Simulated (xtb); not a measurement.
C2H7ClGe, SMILES C[CH2][GeH2][Cl]. All values are semi-empirical tight-binding results from xtb (GFN2-xTB unless named), good for trends rather than for accurate numbers. Coordinates come from a GFN2-xTB optimisation. Other conformers were not sampled.

For metal compounds this method's bond lengths and energies can be far off.

Computed properties:
| Property | Value |
|---|---|
| orbital gap | 7.43 eV |
| zero-point energy | 49.9 kcal/mol |
| G − E(el) at 298.15 K (modified RRHO) | 30.0 kcal/mol |
